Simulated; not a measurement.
## A geometry optimisation of C3H8ClGaO with B3LYP-D3(BJ)/def2-SVP

The starting geometry of this gas-phase singlet was optimised with GFN2-xTB.

```tsv
atom	x (Å)	y (Å)	z (Å)
C	0.9351	2.3673	0.8403
C	0.3714	-1.4960	-1.3901
C	-0.9944	-1.1405	1.9965
Cl	0.6630	-1.8085	2.3409
Ga	-0.0735	-0.4747	0.2954
O	0.6310	1.1067	0.2861
H	0.5453	3.1523	0.1858
H	2.0211	2.4739	0.9160
H	0.5001	2.4891	1.8360
H	0.0395	-0.9308	-2.2608
H	1.4517	-1.6261	-1.4548
H	-0.1063	-2.4754	-1.3876
H	-1.2305	-0.4550	2.8106
H	-1.6789	-1.9848	2.0169
```

**Question.** Predict what it relaxes into with B3LYP-D3(BJ)/def2-SVP.

**Answer.** A bond breaks, leaving `C[O][Ga]([CH3])[CH2]Cl`. Contacts that open: Cl4–Ga5 (2.55 → 2.99 Å).

The energy falls by 0.46 eV over 43 steps:

| step | E − E(last) (eV) |
| --- | --- |
| 1 | 0.458 |
| 6 | 0.012 |
| 10 | 0.010 |
| 15 | 0.007 |
| 20 | 0.004 |
| 24 | 0.002 |
| 29 | 0.001 |
| 34 | 0.000 |
| 38 | 0.000 |
| 43 | 0.000 |

Final geometry (Å):

```yaml
atoms:
  - { symbol: C, position_ang: [1.0098, 2.0791, 1.0579] }
  - { symbol: C, position_ang: [0.3213, -1.5966, -1.4853] }
  - { symbol: C, position_ang: [-0.9094, -0.7883, 1.7800] }
  - { symbol: Cl, position_ang: [0.4299, -1.2631, 2.9367] }
  - { symbol: Ga, position_ang: [0.0766, -0.4421, 0.0820] }
  - { symbol: O, position_ang: [0.9476, 1.1275, 0.0277] }
  - { symbol: H, position_ang: [0.2729, 2.8917, 0.9042] }
  - { symbol: H, position_ang: [2.0118, 2.5455, 1.0736] }
  - { symbol: H, position_ang: [0.8337, 1.6491, 2.0629] }
  - { symbol: H, position_ang: [-0.6396, -1.7713, -1.9947] }
  - { symbol: H, position_ang: [1.0202, -1.1249, -2.1907] }
  - { symbol: H, position_ang: [0.7236, -2.5756, -1.1803] }
  - { symbol: H, position_ang: [-1.4056, 0.0921, 2.2088] }
  - { symbol: H, position_ang: [-1.6183, -1.6256, 1.7486] }
```

The end wasn't checked by frequencies. Run with an electronic-structure code, 4.2 min on 2 threads of Arm Neoverse V1, with other jobs on the host.
